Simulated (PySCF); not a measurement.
C$_{4}$H$_{10}$S, triplet, at the geometry of the source list (a higher spin typed on purpose: for a closed-shell molecule this is an excited state) (in this run its highest filled SCF level lies above zero, so its values depend strongly on the basis, on diffuse functions most of all). Base run: PySCF with PBE/STO-3G.

Input for PySCF:
```python
from pyscf import gto, scf, dft

mol = gto.M(
    atom='''
C     2.56440000   -0.11540000    0.11420000
C     1.11170000    0.17840000   -0.20530000
S     0.05090000   -0.28100000    1.21340000
C    -1.54800000    0.38980000    0.64800000
C    -2.16230000   -0.41070000   -0.48500000
H     2.88150000    0.44890000    0.98760000
H     3.19280000    0.15800000   -0.73070000
H     2.69680000   -1.17380000    0.32360000
H     0.95740000    1.24240000   -0.39360000
H     0.78340000   -0.39760000   -1.07100000
H    -1.38760000    1.43110000    0.36450000
H    -2.18300000    0.35660000    1.53280000
H    -2.26390000   -1.45350000   -0.19480000
H    -1.54650000   -0.35710000   -1.37980000
H    -3.14760000   -0.01590000   -0.72410000
''',
    basis='sto-3g',
    spin=2,
    verbose=4,
)

mf = dft.UKS(mol)
mf.xc = 'pbe'
mf.kernel()
mo_i, mo_e, stable_i, stable_e = mf.stability(internal=True, external=False, return_status=True, nroots=6, tol=1e-6)
print('internally stable:', stable_i, ' externally stable:', stable_e)
if not stable_i:
    umf = mf.copy()
    umf.scf_summary = {}
    umf.kernel(umf.make_rdm1(mo_i, mf.mo_occ))
```

The bond that is stretched is that between atoms 14 and 5. A test that says stable can miss a lower solution.

Variants of this job, named by their change:

| change | ΔE vs base (eV) | <S^2> | stability test says |
|---|---|---|---|
| base | 0.00 | 2.001 | internally stable (external not tested) |
| bond × 1.25 | 0.77 | 2.001 | internally stable (external not tested) |
| bond × 1.5 | 1.29 | 2.002 | internally stable (external not tested) |
| bond × 1.8 | -0.01 | 2.002 | internally stable (external not tested) |
| bond × 2.2 | -0.65 | 2.002 | internally stable (external not tested) |
| bond × 3.0 | -0.85 | 2.002 | internally stable (external not tested) |

On stretching, the SCF can end on different states; <S^2> shows the spin contamination of each.
